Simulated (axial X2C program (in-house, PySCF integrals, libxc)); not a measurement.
Spin–orbit effects down a group: molecules with Li (ions), PBE0

Calculated with an axial X2C code built on PySCF integrals, spin-free (one-electron X2C) or two-component (2c: spin–orbit coupling with atomic mean-field Coulomb and Gaunt terms, which also bring small scalar terms), in Dyall basis sets with cores contracted in-house; open shells are unrestricted.

Basis sets: Cs dyall-cv3z, Fr dyall-cv3z, H dyall-v3z, K dyall-cv3z, Li dyall-cv3z, Na dyall-cv3z, Rb dyall-cv3z.

```json
{"molecule": "LiH⁺", "spin-free state": "M_S = 1/2, Λ = 0", "Re (Å)": "2.213", "ωe (cm⁻¹)": "440.0", "De (eV)": "0.16", "2c state": "Ω = 1/2", "Re 2c (Å)": "2.213", "ωe 2c (cm⁻¹)": "440.0", "De 2c (eV)": "0.16"}
{"molecule": "LiNa⁺", "spin-free state": "M_S = 1/2, Λ = 0", "Re (Å)": "3.376", "ωe (cm⁻¹)": "181.5", "De (eV)": "1.03", "2c state": "Ω = 1/2", "Re 2c (Å)": "3.376", "ωe 2c (cm⁻¹)": "181.5", "De 2c (eV)": "1.03"}
{"molecule": "LiK⁺", "spin-free state": "M_S = 1/2, Λ = 0", "Re (Å)": "3.860", "ωe (cm⁻¹)": "146.5", "De (eV)": "0.58", "2c state": "Ω = 1/2", "Re 2c (Å)": "3.860", "ωe 2c (cm⁻¹)": "146.5", "De 2c (eV)": "0.58"}
{"molecule": "LiRb⁺", "spin-free state": "M_S = 1/2, Λ = 0", "Re (Å)": "4.028", "ωe (cm⁻¹)": "132.3", "De (eV)": "0.50", "2c state": "Ω = 1/2", "Re 2c (Å)": "4.028", "ωe 2c (cm⁻¹)": "132.3", "De 2c (eV)": "0.50"}
{"molecule": "LiCs⁺", "spin-free state": "M_S = 1/2, Λ = 0", "Re (Å)": "4.247", "ωe (cm⁻¹)": "120.4", "De (eV)": "0.40", "2c state": "Ω = 1/2", "Re 2c (Å)": "4.245", "ωe 2c (cm⁻¹)": "120.5", "De 2c (eV)": "0.40"}
{"molecule": "LiFr⁺", "spin-free state": "M_S = 1/2, Λ = 0", "Re (Å)": "4.267", "ωe (cm⁻¹)": "118.5", "De (eV)": "0.41", "2c state": "Ω = 1/2", "Re 2c (Å)": "4.249", "ωe 2c (cm⁻¹)": "119.6", "De 2c (eV)": "0.42"}
```

Question: Work out the shifts from the spin-free to the two-component result.

Answer: 

```
molecule  2c state  ΔRe (Å)  Δωe (cm⁻¹)  ΔDe (eV)
    LiH⁺   Ω = 1/2    0.000         0.0      0.00
   LiNa⁺   Ω = 1/2    0.000         0.0      0.00
    LiK⁺   Ω = 1/2    0.000         0.0      0.00
   LiRb⁺   Ω = 1/2    0.000         0.0      0.00
   LiCs⁺   Ω = 1/2   -0.002         0.1      0.00
   LiFr⁺   Ω = 1/2   -0.018         1.1      0.01
```

Shifts of one unit in the last digit are rounding.

Fragments in 2c: Li+ + H, Na+ + Li, K+ + Li, Rb+ + Li, Cs+ + Li, Fr+ + Li. Each entry is the lowest single determinant of a limited PBE0 search at one distance. De goes to single-determinant-based atoms at the same level (for ions the charge split of lowest energy) and is withheld (n/a) where an atom does not fit its ground term or J level. Main or longest-lived isotopes.

Timing: 12 timed runs behind this (inputs of 2 atoms) needed 0.41 to 8.6 s of wall time each (median 1.9 s), on one thread of AMD EPYC 9R45 (Zen 5) or Arm Neoverse V1 (where recorded). Some hosts were shared with other jobs.
